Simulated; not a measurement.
Neutral gadolinium, configuration [Xe] 4f7 5d1 7s2 (not the ground configuration). Calculated with a radial shooting solver on a logarithmic mesh with Libxc functionals: Dirac Kohn-Sham, BLYP, spin-unpolarised, spherical densities, finite nucleus; open shells are shared between the two j in proportion to 2j + 1; Fermi nuclear charge, rms radius 5.1569 fm.

X-ray form factor f0, the Fourier transform of the density (f0(0) = 64):

sin(theta)/lambda (1/angstrom),f0 (electrons)
0.05,61.598
0.1,59.031
0.15,56.173
0.2,52.669
0.25,49.173
0.3,45.883
0.4,40.121
0.5,35.425
0.6,31.522
0.8,25.361
1,21.003
1.25,17.524
1.5,15.243
2,11.627

Time and hardware: the calculation behind this took 0.25 s on one thread (processor not recorded).
